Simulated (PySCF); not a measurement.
## Radial density of Rf⁶⁶⁺ (rutherfordium, charge +66)

BHandHLYP, [Kr] 4d2, high-spin 3F determinant. Computed with PySCF 2.14 in an even-tempered Gaussian basis (17 s from 11 bohr⁻², ratio 2.5; 11 p from 15 bohr⁻², ratio 2.5; 8 d from 15 bohr⁻², ratio 2.5; 4 f from 60 bohr⁻², ratio 2.7; 3 g from 90 bohr⁻², ratio 2.7), with the non-relativistic Hamiltonian (point nucleus).

| r (bohr) | 4πr²ρ (e/bohr) | 4πr²(ρα − ρβ) |
| --- | --- | --- |
| 0.000253 | 0.6239 | 0.0000 |
| 0.000426 | 1.703 | 0.0000 |
| 0.000716 | 4.535 | 0.0000 |
| 0.00120 | 11.59 | -0.0001 |
| 0.00203 | 27.65 | -0.0001 |
| 0.00341 | 58.74 | -0.0003 |
| 0.00573 | 103.1 | -0.0004 |
| 0.00965 | 134.6 | 0.0012 |
| 0.0162 | 128.7 | 0.0279 |
| 0.0273 | 151.1 | 0.3095 |
| 0.0459 | 193.1 | 1.9509 |
| 0.0772 | 158.8 | 4.3646 |
| 0.130 | 161.1 | 0.1587 |
| 0.218 | 59.20 | 8.6172 |
| 0.367 | 26.62 | 4.0387 |
| 0.618 | 0.1926 | 0.0364 |

A non-relativistic calculation at this Z misses sizeable relativistic shifts. Spin-orbit coupling is strong in this species (close to jj coupling), so the high-spin LS determinant is a model state, not a physical level.
